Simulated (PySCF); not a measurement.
**Relativistic effects on the NMR shieldings of Co(SeMe)(CO)4, C5H3CoO4Se**

Geometry:
```csv
atom,x (Å),y (Å),z (Å)
Co1,0.976,0.252,-0.549
Se2,-0.196,-0.023,1.743
C3,-2.076,-0.282,1.243
H4,-2.407,0.542,0.617
H5,-2.645,-0.299,2.170
H6,-2.183,-1.233,0.726
C7,-0.246,0.094,-1.838
O8,-1.052,-0.030,-2.635
C9,2.720,-0.016,-0.253
O10,3.825,-0.197,-0.046
C11,1.094,2.011,-0.634
O12,1.150,3.147,-0.646
C13,0.611,-1.418,-0.014
O14,0.429,-2.547,0.117
```

Calculated values (PySCF integrals, density fitting): GIAO shieldings, PBE/pcSseg-1 (x2c-SVPall-2c on Co, x2c-TZVPall-2c with s functions decontracted on Se), isolated molecule, finite nuclei, GFN2-xTB geometry. The geometry comes from tight binding, so the shape of the complex may be an artefact.

Equivalent atoms are averaged.

Isotropic shieldings, scalar-relativistic X2C:
| atoms | σ (ppm) |
| --- | --- |
| Se2 | 1995 |
| O8/O10/O12/O14 | -104.6 |
| C3 | 163.2 |
| C7/C9/C11/C13 | -33.9 |
| H4/H5/H6 | 29.70 |

Q: What does spin–orbit coupling add to each value?

A: 
| atoms | place against the nearest atom past Zn | spin change | σ, full (ppm) |
| --- | --- | --- | --- |
| Se2 | itself | +283 | 2278 |
| O8/O10/O12/O14 | 3 bonds away | +1.6 | -103.0 |
| C3 | bonded | +10.5 | 173.7 |
| C7/C9/C11/C13 | 2 bonds away | +8.0 | -25.9 |
| H4/H5/H6 | 2 bonds away | -0.18 | 29.52 |

Spin change: spin–orbit X2C less spin-free X2C; at a heavy nucleus it also holds the spin-dependent field terms, which shield all compounds of the element alike (a few ppm at F already). Among H and C the largest spin change is at C3 (bonded): shielded by 10.5 ppm, so its chemical shift falls against a spin-free estimate.

Q: How much does spin–orbit coupling lower the total energy, and what happens to the HOMO–LUMO gap?

A: With screened-nuclear spin–orbit coupling the energy falls by 1.9 eV, nearly all of it in the cores of the heavy atoms; the gap stays at 2.42 eV.

Timing: of two timed runs behind this (inputs of 14 atoms), the shorter needed 3.8 min of wall time and the longer 10 min, on one thread of Intel Xeon at 2.5 GHz. The hosts were shared, so the times are rough.
